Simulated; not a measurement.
All-electron atom: Md+ in [Rn] 5f13 7s1. Calculated with a radial shooting solver on a logarithmic mesh with Libxc functionals: scalar-relativistic Kohn-Sham, exchange-only B88, spin-unpolarised, spherical densities, point nucleus.

Normalised radial functions P(r) = r R(r), r in bohr:

r               6s
0.0009413   0.0909
0.001509    0.1154
0.002439    0.1391
0.003941    0.1513
0.006319    0.1332
0.01021     0.0588
0.0165     -0.0801
0.02667    -0.2109
0.04275    -0.1454
0.0691      0.1874
0.1117      0.2426
0.179      -0.3251
0.2893     -0.1070
0.4675      0.6059
0.7556     -0.4659
1.211      -1.0696
1.958      -0.4160
3.164      -0.0427
5.072      -0.0008
8.197      0.0000

6s: eigenvalue -67.837 eV, 5 radial nodes at r = 0.0128, 0.0541, 0.140, 0.305, 0.648 bohr, <r> = 1.23 bohr, 90 % of the charge inside 1.75 bohr.

Cost: the run behind this needed 0.27 s of wall time on one thread (processor not recorded).
